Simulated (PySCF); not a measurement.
Heavy-atom effects in `[Br][La]([Br])[Br]`, Br₃La

Bonds: La1-Br2 2.740 Å, La1-Br3 2.733 Å, La1-Br4 2.738 Å.

Calculated values (PySCF integrals, density fitting): GIAO shieldings, PBE0/pcSseg-1 (x2c-TZVPall-2c with s functions decontracted on Br, x2c-TZVPall-2c with s functions decontracted on La), isolated molecule, Gaussian nuclear model, structure from PBE0-D3(BJ)/def2-SVP.

Equivalent atoms are averaged.

Isotropic shieldings, SFX2C-1e:
```csv
atoms,σ (ppm)
La1,3555
Br2/Br3/Br4,1584
```

Task: Give the shieldings of the two-component calculation and the changes.

Result: 
```json
{"atoms": "La1", "place against the nearest atom past Zn": "itself", "spin change": "+993", "σ, full (ppm)": "4548"}
{"atoms": "Br2/Br3/Br4", "place against the nearest atom past Zn": "itself", "spin change": "+304", "σ, full (ppm)": "1889"}
```

Spin change: spin–orbit X2C less spin-free X2C; at a heavy nucleus it also holds the spin-dependent field terms, which shield all compounds of the element alike (a few ppm at F already).

Task: How much does spin–orbit coupling lower the total energy, and what happens to the HOMO–LUMO gap?

Result: With screened-nuclear spin–orbit coupling the energy falls by 60.7 eV, nearly all of it in the cores of the heavy atoms; the gap goes from 5.54 to 5.43 eV.

Of two timed runs behind this (inputs of 4 atoms), the shorter took 2 min of wall time and the longer 8 min, on one thread of AMD EPYC 7B13. The hosts were shared with other jobs.
